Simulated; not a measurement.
C₂H₅B₃⁺, that is closo-2,3-C2B3 with one electron fewer. The state is a doublet with charge 1. Geometry PBE0-D4/def2-SVP, that of the neutral singlet; atoms count from 1.

Cartesian coordinates in Å:
```
C 0.346 0.514 0.645
C -0.786 -0.424 0.050
B 0.568 -1.003 0.503
B -0.558 1.018 -0.544
B 0.563 -0.092 -0.925
H 0.563 1.128 1.519
H -1.776 -0.812 0.289
H 1.035 -1.933 1.080
H -1.230 1.974 -0.775
H 1.274 -0.369 -1.842
```

Q: Estimate the Mulliken populations from the PBE0/def2-TZVP orbitals of the program.

A: 
| atom | charge (e) | spin (α − β) |
| --- | --- | --- |
| C1 | -0.13 | 0.00 |
| C2 | -0.13 | 0.00 |
| B3 | 0.09 | 0.24 |
| B4 | 0.08 | 0.30 |
| B5 | 0.02 | 0.49 |
| H6 | 0.25 | 0.00 |
| H7 | 0.25 | 0.00 |
| H8 | 0.19 | -0.01 |
| H9 | 0.18 | -0.01 |
| H10 | 0.20 | -0.02 |
Mulliken values and Mayer orders depend strongly on the basis.

Q: Where does the spin sit?

A: Summed by element: C 0.01, B 1.03, H -0.04, of 1 unpaired in all. Largest on single atoms: B5 0.49, B4 0.30, B3 0.24.

Q: And the Mayer bond orders between bonded heavy atoms (over 0.3)?

A: C1–C2 0.76 (1.59 Å); C1–B3 0.86 (1.54 Å); C1–B4 0.80 (1.58 Å); C1–B5 0.58 (1.70 Å); C2–B3 0.86 (1.54 Å); C2–B4 0.80 (1.58 Å); C2–B5 0.58 (1.70 Å); B3–B5 0.57 (1.69 Å); B4–B5 0.69 (1.62 Å).
